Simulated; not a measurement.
Start from `CN(C)[SiH3]` and change one atom or group to get `CN(C)[SiH2]S`.

PBE0-D4/def2-TZVP geometries, multiplicity 1. Each molecule was computed in one conformer, which needn't be the lowest.

| property | `CN(C)[SiH3]` |
| --- | --- |
| size of the dipole moment (ωB97M-V/def2-TZVPP) / D | 1.02 |
| HOMO–LUMO gap (B3LYP/def2-TZVPP) / eV | 6.52 |
| HOMO–LUMO gap (PBE/def2-TZVPP) / eV | 4.82 |
| HOMO energy (B3LYP/def2-TZVPP) / eV | -6.19 |
| HOMO energy (ωB97M-V/def2-TZVPP) / eV | -8.69 |
| HOMO energy (PBE0/def2-TZVPP) / eV | -6.39 |

Q: Give the same properties after the change, and the shifts. (An estimate is asked.)

A: The calculation gave: 
```json
{"property": "size of the dipole moment (ωB97M-V/def2-TZVPP) / D", "`CN(C)[SiH2]S`": "1.93", "shift": "0.91"}
{"property": "HOMO–LUMO gap (B3LYP/def2-TZVPP) / eV", "`CN(C)[SiH2]S`": "6.47", "shift": "-0.05"}
{"property": "HOMO–LUMO gap (PBE/def2-TZVPP) / eV", "`CN(C)[SiH2]S`": "4.84", "shift": "0.02"}
{"property": "HOMO energy (B3LYP/def2-TZVPP) / eV", "`CN(C)[SiH2]S`": "-6.36", "shift": "-0.17"}
{"property": "HOMO energy (ωB97M-V/def2-TZVPP) / eV", "`CN(C)[SiH2]S`": "-8.82", "shift": "-0.13"}
{"property": "HOMO energy (PBE0/def2-TZVPP) / eV", "`CN(C)[SiH2]S`": "-6.57", "shift": "-0.18"}
```

Dipoles are sizes alone; their direction can turn.

B3LYP here is the variant with VWN-RPA as its local correlation; programs differ in this.

Positive LUMOs are unbound, so they and the gaps depend on the basis.

Wall-clock times of runs on species here (13 to 14 atoms): PBE0-D4/def2-TZVPP single point (2 runs), 2.3 to 4 s each; B97M-V/def2-TZVPP single point, 4.3 s; wB97M-V/def2-TZVPP single point (2 runs), 6.5 to 16 s each; PBE0-D4/def2-TZVP relaxation (2 runs), 14 to 31 s each; PBE0-D4/def2-TZVP vibrational analysis, 97 s. They ran on 4 threads of Arm Neoverse V2 or Intel Xeon Platinum 8581C. The hosts were shared, and the program was a development build.
